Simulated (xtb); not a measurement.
xtb input (GFN-FF):

```bash
xtb mol.xyz --gfnff --opt tight --chrg 0 --uhf 1
```
mol.xyz:
```
3

Zr     0.16914683    -0.11984310     0.24852406
O      0.97253443    -0.02875782    -1.29127889
F     -1.61623875     0.55819851     0.04325205
```

Output:

```
           -------------------------------------------------
          |                Calculation Setup                |
           -------------------------------------------------

          ==================== Thresholds ====================
          CN  :   150.00000
          rep :   500.00000
          disp:  2500.00000
          HB1 :   250.00000
          HB2 :   450.00000

          Pauling EN used:
          Z : 8  EN :  3.44
          Z : 9  EN :  3.98
          Z :40  EN :  1.33
          electric field strengths (au): 0.000

           -------------------------------------------------
          |           Force Field Initialization            |
           -------------------------------------------------

          distances ...
          ----------------------------------------
          generating topology and atomic info file ...
          pair mat ...
          computing topology distances matrix with Floyd-Warshall algo ...
          making topology EEQ charges ...
          #fragments for EEQ constrain: 1
          ----------------------------------------
          generating topology and atomic info file ...
          pair mat ...
          computing topology distances matrix with Floyd-Warshall algo ...
          making topology EEQ charges ...
          #fragments for EEQ constrain: 1
          rings ...
          # BATM   0
          # H in HB   0
          doing iterative Hueckel for 2 subsystem(s) ...

  atom   neighbors  erfCN metchar sp-hybrid imet pi  qest     coordinates
    1  Zr      2    1.92   0.00         1    2    0   0.519    0.319641   -0.226471    0.469642
    2  O       1    0.98   0.00         2    0    0  -0.317    1.837824   -0.054344   -2.440163
    3  F       1    0.98   0.00         0    0    0  -0.202   -3.054249    1.054842    0.081735

          #atoms :   3
          #bonds :   2
          #angl  :   1
          #tors  :   0
          #nmol  :   1
          #optfrag :   1
           -------------------------------------------------
          |                   G F N - F F                   |
          |          A general generic force-field          |
          |                  Version 1.0.3                  |
           -------------------------------------------------
          Number of HB bonds (bound hydrogen)     0
          Number of HB bonds (unbound hydrogen)   0
          Number of XB bonds                      0

 E+G (total)                   0 d,  0 h,  0 min,  0.000 sec
[...]
   gradient norm :     0.0000316 Eh/α   predicted    -0.5790020E-07 ( -42.73%)
   displ. norm   :     0.0008144 α      lambda       -0.7574467E-08
   maximum displ.:     0.0004863 α      in ANC's #1, #2, #3, ...

   *** GEOMETRY OPTIMIZATION CONVERGED AFTER 12 ITERATIONS ***

------------------------------------------------------------------------
 total energy gain   :        -0.0118199 Eh       -7.4171 kcal/mol
 total RMSD          :         1.0929975 a0        0.5784 Å
 total power (kW/mol):        -2.5861059 (step)********** (real)
------------------------------------------------------------------------

 ANCopt (total)                0 d,  0 h,  0 min,  0.001 sec
 optimizer setup                ...        0 min,  0.000 sec (  6.793%)
 model hessian                  ...        0 min,  0.000 sec (  8.137%)
 ANC generation                 ...        0 min,  0.000 sec (  8.207%)
 coordinate transformation      ...        0 min,  0.000 sec (  3.131%)
 single point calculation       ...        0 min,  0.000 sec ( 15.442%)
 optimization log               ...        0 min,  0.000 sec ( 17.218%)
 hessian update                 ...        0 min,  0.000 sec (  1.571%)
 rational function              ...        0 min,  0.000 sec ( 16.532%)

================
 final structure:
================
3
 xtb: 6.7.1 (edcfbbe)
Zr          -0.13314702505114        0.13071552753791       -0.34549886145248
O            1.43175226305513       -0.22700660811218       -1.14022637271694
F           -1.77316272800399        0.50588867057426        0.48622245416943

 Bond Distances (Angstroems)
 ---------------------------
Zr1-O2=1.7912        Zr1-F3=1.8767        O2-Zr1=1.7912        F3-Zr1=1.8767
 Zr O  Rav=1.7912 sigma=0.0000  Rmin=1.7912  Rmax=1.7912     1
 Zr F  Rav=1.8767 sigma=0.0000  Rmin=1.8767  Rmax=1.8767     1

 selected bond angles (degree)
 --------------------
F3-Zr1-O2=179.97

 selected dihedral angles (degree)
 ---------------------------------

           -------------------------------------------------
          |                Final Singlepoint                |
           -------------------------------------------------
         :::::::::::::::::::::::::::::::::::::::::::::::::::::
         ::                     SUMMARY                     ::
         :::::::::::::::::::::::::::::::::::::::::::::::::::::
         :: total energy              -0.544063247344 Eh    ::
         :: gradient norm              0.000034225955 Eh/a0 ::
         ::.................................................::
         :: bond energy               -0.339494408146 Eh    ::
         :: angle energy               0.000000001263 Eh    ::
         :: torsion energy             0.000000000000 Eh    ::
         :: repulsion energy           0.007067576403 Eh    ::
         :: electrostat energy        -0.211012532999 Eh    ::
         :: dispersion energy         -0.000623883865 Eh    ::
         :: HB energy                  0.000000000000 Eh    ::
         :: XB energy                  0.000000000000 Eh    ::
         :: bonded atm energy          0.000000000000 Eh    ::
         :: external energy            0.000000000000 Eh    ::
         :: add. restraining           0.000000000000 Eh    ::
         :: total charge              -0.000000000000 e     ::
         :::::::::::::::::::::::::::::::::::::::::::::::::::::

           -------------------------------------------------
          |                Property Printout                |
           -------------------------------------------------

molecular dipole:
                 x           y           z       tot (Debye)
 q only:       -0.276       0.063       0.141       0.804
           -------------------------------------------------
          |                Geometry Summary                 |
           -------------------------------------------------

      molecular mass/u    :      126.2214497
   center of mass at/Å    :       -0.1816350       0.1418416      -0.3210481
  moments of inertia/u·Å² :        0.7186321E-05   0.1178613E+03   0.1178613E+03
rotational constants/cm⁻¹ :        0.2345794E+07   0.1430294E+00   0.1430294E+00

 * 2 selected distances

     #   Z          #   Z                                           value/Å
     1  40 Zr       2   8 O                                       1.7912195 (min)
     1  40 Zr       3   9 F                                       1.8767438 (max)

 * 2 distinct bonds (by element types)

   Z      Z             #   av. dist./Å        max./Å        min./Å
   8 O   40 Zr          1     1.7912195     1.7912195     1.7912195
   9 F   40 Zr          1     1.8767438     1.8767438     1.8767438

optimized geometry written to: xtbopt.xyz

           -------------------------------------------------
          | TOTAL ENERGY               -0.544063247344 Eh   |
          | GRADIENT NORM               0.000034225955 Eh/α |
           -------------------------------------------------
########################################################################
[WARNING] Runtime exception occurred
-1- gfnff_setup: Could not read topology file.
########################################################################

------------------------------------------------------------------------
------------------------------------------------------------------------
 total:
 SCF:
Note: The following floating-point exceptions are signalling: IEEE_UNDERFLOW_FLAG IEEE_DENORMAL
normal termination of xtb
 ANC optimizer:
```
